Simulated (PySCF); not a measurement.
## Two-component Hartree-Fock for Th⁷⁷⁺ (thorium, charge +77)

Start: [Ne] 3s2 3p1; 3p1/2 filled at m_j = +1/2. Calculated with PySCF 2.14 in an uncontracted even-tempered set (17 s from 31 bohr⁻², ratio 2.4; 15 p from 40 bohr⁻², ratio 2.4; 4 d from 130 bohr⁻², ratio 2.6; 4 f from 190 bohr⁻², ratio 2.6): generalised Hartree-Fock with the X2C-1e Hamiltonian and a Gaussian nucleus; one run each with spin-orbit coupling (SO) switched off, then screened by Boettger's factors.

```json
{"spinor shell": "1s1/2", "electrons": "2", "ε, spin-free (eV)": "-117753.1", "ε, screened SO (eV)": "-117679.3", "weight of nominal j (screened SO)": "1.000", "rms radius, screened SO (bohr)": "0.0158"}
{"spinor shell": "2s1/2", "electrons": "2", "ε, spin-free (eV)": "-27667.0", "ε, screened SO (eV)": "-27641.2", "weight of nominal j (screened SO)": "1.000", "rms radius, screened SO (bohr)": "0.0630"}
{"spinor shell": "2p1/2", "electrons": "2", "ε, spin-free (eV)": "-24367.5", "ε, screened SO (eV)": "-26955.6", "weight of nominal j (screened SO)": "1.000", "rms radius, screened SO (bohr)": "0.0528"}
{"spinor shell": "2p3/2", "electrons": "4", "ε, spin-free (eV)": "-24367.5", "ε, screened SO (eV)": "-23422.0", "weight of nominal j (screened SO)": "1.000", "rms radius, screened SO (bohr)": "0.0617"}
{"spinor shell": "3s1/2", "electrons": "2", "ε, spin-free (eV)": "-11202.8", "ε, screened SO (eV)": "-11194.4", "weight of nominal j (screened SO)": "1.000", "rms radius, screened SO (bohr)": "0.152"}
{"spinor shell": "3p1/2", "electrons": "1", "ε, spin-free (eV)": "-10289.4", "ε, screened SO (eV)": "-10987.4", "weight of nominal j (screened SO)": "1.000", "rms radius, screened SO (bohr)": "0.143"}
```

| quantity | spin-free | screened SO |
| --- | --- | --- |
| E (hartree) | -18409.74426 | -18491.51031 |
| M_J | 1/2 | 1/2 |
| ⟨J²⟩ | 1.103 | 0.750 |
| ⟨L²⟩ | 2.001 | 2.065 |
| ⟨S²⟩ | 0.750 | 0.815 |

Each row is a mean over spinors that exchange with the open shell spreads, by up to 30.411 eV (2p1/2).

Breit and QED terms are absent; they matter most for the inner s and p1/2 levels.

Densities and radii are taken from the X2C orbitals without a picture-change correction, which distorts them close to the nucleus.

Without spin-orbit coupling the j labels of p, d and f shells carry no meaning; the spin-free column gives the mean over the occupied spinors of each nl shell, and its ⟨J²⟩ belongs to a mixture of degenerate components.
